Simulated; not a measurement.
The input:
Input:
```yaml
crystal:
  periodic: [false, false, false]
  atoms:
    - {symbol: Ge, position_ang: [-0.00036912, -0.00859543, 0.64162331]}
    - {symbol: Cl, position_ang: [1.14359709, 1.44226847, -0.58401026]}
    - {symbol: Cl, position_ang: [-1.14290229, -1.42608884, -0.62375126]}
basis:
  gaussian:
    orbitals: aug-cc-pVDZ
hamiltonian:
  xc: pbe
magnetization: {spin_polarized: true, initial_magnetization: 2}
accuracy: high
```

Question: What does this run give for the number of basis functions, total energy, <S^2>?

Answer: 
| Quantity | Value |
|---|---|
| number of basis functions | 90 |
| total energy | -2996.6909 Eh |
| <S^2> | 2.003 |
